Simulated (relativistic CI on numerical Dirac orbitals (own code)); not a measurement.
# Calculated levels, Mt34+

These numbers are calculated, not measured: Dirac-Coulomb-Breit CI, orbitals from a KLI potential per configuration, model QED (radiative potential, 1s self-energy scaled to tabulated hydrogen-like ionisation energies), unscaled Slater integrals (own radial code, finite nucleus).

Configurations in the expansion (outside the closed core [Kr] 4d10 4f14): 5s2.5p6.5d7, 5s2.5p6.5d6.5f, 5s2.5p5.5d8, 5s2.5p4.5d9, 5s2.5p6.5d6.6s, 5s2.5p6.5d6.5g, 5s.5p6.5d8, 5s2.5p6.5d5.5f.6s, 5s2.5p6.5d6.6p, 5s2.5p6.5d5.6s2, 5p6.5d9, 5s2.5p6.5d6.6d, 5s2.5p6.5d5.6p2, 5s.5p5.5d9, 5s2.5p6.5d6.7s, 5s.5p6.5d7.6s. Levels of other configurations are missing.

```csv
No.,Configuration,Term,J,E (eV),%,Next component (%),jj configuration (%)
41,5s2.5p6.5d6.5f,2F°,5/2,201.590,26,18 4G°,5d5/2^2 5f5/2 (57)
42,5s2.5p5.5d8,2P°,3/2,201.942,49,14 4D°,5p3/2^3 5d5/2^4 (86)
43,5s2.5p6.5d6.5f,4F°,7/2,202.251,18,17 4D°,5d5/2^2 5f7/2 (49)
44,5s2.5p6.5d6.5f,4G°,11/2,203.213,38,21 2H°,5d5/2^2 5f7/2 (94)
45,5s2.5p6.5d6.5f,4F°,9/2,203.775,32,25 2G°,5d5/2^2 5f7/2 (95)
46,5s2.5p6.5d6.5f,2G°,9/2,205.358,18,18 4F°,5d5/2^2 5f7/2 (61)
47,5s2.5p6.5d6.5f,4D°,3/2,207.638,28,17 2D°,5d5/2^2 5f7/2 (47)
48,5s2.5p6.5d6.5f,4G°,11/2,207.730,17,16 2H°,5d5/2^2 5f7/2 (61)
49,5s2.5p6.5d6.5f,4P°,1/2,208.403,28,23 4D°,5d5/2^2 5f7/2 (55)
50,5s2.5p6.5d6.5f,2F°,5/2,209.693,21,17 4F°,5d5/2^2 5f7/2 (59)
51,5s2.5p6.5d6.5f,2D°,3/2,211.324,20,14 4P°,5d5/2^2 5f7/2 (67)
52,5s2.5p6.5d6.5f,2F°,7/2,211.777,28,22 4D°,5d5/2^2 5f7/2 (92)
53,5s2.5p6.5d6.5f,2F°,5/2,212.713,22,16 4G°,5d5/2^2 5f7/2 (62)
54,5s2.5p6.5d6.5f,4F°,7/2,213.470,21,16 2G°,5d5/2^2 5f7/2 (61)
55,5s2.5p6.5d6.5f,6G°,7/2,217.076,25,18 4G°,5d3/2^3 5d5/2^3 5f5/2 (82)
56,5s2.5p6.5d6.5f,6F°,5/2,217.519,15,14 5s2.5p5.5d8 4D°,5d3/2^3 5d5/2^3 5f5/2 (68)
57,5s2.5p6.5d6.5f,6G°,9/2,218.197,17,16 4I°,5d3/2^3 5d5/2^3 5f5/2 (76)
58,5s2.5p6.5d6.5f,6F°,3/2,218.592,19,15 6D°,5d3/2^3 5d5/2^3 5f5/2 (76)
59,5s2.5p6.5d6.5f,6D°,1/2,219.081,38,25 4P°,5d3/2^3 5d5/2^3 5f5/2 (88)
60,5s2.5p6.5d6.5f,4F°,3/2,219.594,21,17 6G°,5d3/2^3 5d5/2^3 5f5/2 (66)
61,5s2.5p5.5d8,4G°,9/2,219.845,37,18 2G°,5p3/2^3 5d3/2^3 5d5/2^5 (63)
62,5s2.5p5.5d8,4F°,7/2,219.869,18,18 2F°,5p3/2^3 5d3/2^3 5d5/2^5 (69)
63,5s2.5p6.5d6.5f,4I°,11/2,220.133,32,19 4H°,5d3/2^3 5d5/2^3 5f5/2 (93)
64,5s2.5p6.5d6.5f,4H°,7/2,220.222,18,14 4F°,5d3/2^3 5d5/2^3 5f5/2 (84)
65,5s2.5p5.5d8,2S°,1/2,220.455,21,14 4D°,5p3/2^3 5d3/2^3 5d5/2^5 (59)
66,5s2.5p6.5d6.5f,4F°,9/2,220.896,21,15 2G°,5d3/2^3 5d5/2^3 5f5/2 (88)
67,5s2.5p6.5d6.5f,4D°,5/2,221.174,23,13 4P°,5d3/2^3 5d5/2^3 5f5/2 (78)
68,5s2.5p6.5d6.5f,4I°,13/2,221.645,23,22 4K°,5d3/2^3 5d5/2^3 5f5/2 (92)
69,5s2.5p6.5d6.5f,4G°,11/2,221.880,29,20 2I°,5d3/2^3 5d5/2^3 5f5/2 (94)
70,5s2.5p6.5d6.5f,4D°,3/2,222.007,15,14 5s2.5p5.5d8 4S°,5d3/2^3 5d5/2^3 5f5/2 (54)
```

Energies count from the lowest computed level; ° marks odd parity. Filled j subshells are mostly left out of the jj labels.

The mean weight of the leading LS term, summed over parents, in these 30 levels is 25 %, and that of the leading jj configuration (from the same eigenvectors) 73 %, so jj coupling describes them better and the LS labels are nominal.

At this charge energies of transitions that change n are usually good to better than 1 %, and those within a shell (Δn = 0) to a few per cent. Terms inside the open d or f shell come out 10 to 20 % too wide with unscaled integrals.

LS names give the leading component of a level, which can be under half, so a name can repeat, a term be missing and a line seem to break the LS rules.

Cost: the calculation behind this needed 3.8 s of wall time on one thread (processor not recorded).
